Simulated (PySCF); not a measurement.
**Vertical excitation energies**

C2H6F2OSi.
Bonds: F1–C2, C2–F3, C2–C4, C4–O5, O5–Si6. Hydrogens: H7 on C2; H8, H9 on C4; H10, H11, H12 on Si6.

The calculation used PySCF, TDDFT wB97X-D/def2-SVPD, vertical, gas phase, core orbitals frozen in the response. The structure is a single GFN2-xTB conformer in the gas phase; no vibrational or solvent corrections. Torsions of this conformer, `[F:1][CH:2]([F:3])[CH2:4][O:5][SiH3:6]`: F1–C2–C4–O5 -80°, C2–C4–O5–Si6 67°.

Task: What does the calculation give for the low-lying excited states?

Result: 

| state | E (eV) | E (hartree) | f | \|μ\| (D) | main configurations (H = HOMO, L = LUMO) |
| --- | --- | --- | --- | --- | --- |
| S1 | 7.45 | 0.2737 | 0.0003 | 0.10 | H→L (92%) |
| S2 | 7.98 | 0.2934 | 0.014 | 0.68 | H-1→L (92%) |
| S3 | 8.63 | 0.3172 | 0.049 | 1.22 | H→L+1 (81%) |
| S4 | 8.88 | 0.3264 | 0.0031 | 0.30 | H→L+4 (29%), H→L+3 (23%), H→L+2 (23%) |
| S5 | 9.06 | 0.3329 | 0.013 | 0.61 | H→L+3 (26%), H-2→L (24%), H-1→L+1 (13%) |
| S6 | 9.12 | 0.3353 | 0.015 | 0.67 | H-1→L+1 (45%), H-3→L (23%), H-2→L (12%) |
| S7 | 9.25 | 0.3399 | 0.041 | 1.08 | H-3→L (34%), H→L+5 (20%), H-1→L+1 (14%) |
| S8 | 9.32 | 0.3425 | 0.035 | 0.99 | H→L+2 (43%), H→L+4 (26%), H-2→L+1 (8%) |

Triplets, Tamm–Dancoff:

| state | E (eV) | λ (nm) | main configurations (H = HOMO, L = LUMO) |
| --- | --- | --- | --- |
| T1 | 7.15 | 173.5 | H→L (88%) |
| T2 | 7.62 | 162.7 | H-1→L (86%) |
| T3 | 8.44 | 146.8 | H→L+1 (60%), H→L+4 (12%) |

The lowest singlet lies at 7.45 eV (166 nm, vacuum ultraviolet) and is dark (f under 0.0005); its leading configuration is HOMO→LUMO (92%). The most intense listed level is S3 at 8.63 eV (144 nm, f = 0.049), 1.18 eV above S1. Löwdin shares by element: HOMO oxygen 42%, silicon 14%, hydrogen 10% or more, carbon 9% or more (atoms not listed hold the other 25%); LUMO silicon 39%, hydrogen 23% or more, oxygen 11% (atoms not listed hold the other 27%). Weighted by f, the mean energy of these states is 8.95 eV. Orbital energies (eV): HOMO-3 -12.27, HOMO-2 -12.04, HOMO-1 -11.00, HOMO -10.46, LUMO 1.80, LUMO+1 2.18, LUMO+2 2.80. The listed states span 1.87 eV, and the widest gap between neighbours is 0.65 eV (S2 to S3). Only the lowest 8 singlets were computed, as vertical energies without vibronic structure.

The run took 27 s wall on Arm Neoverse V1, one thread (shared host).
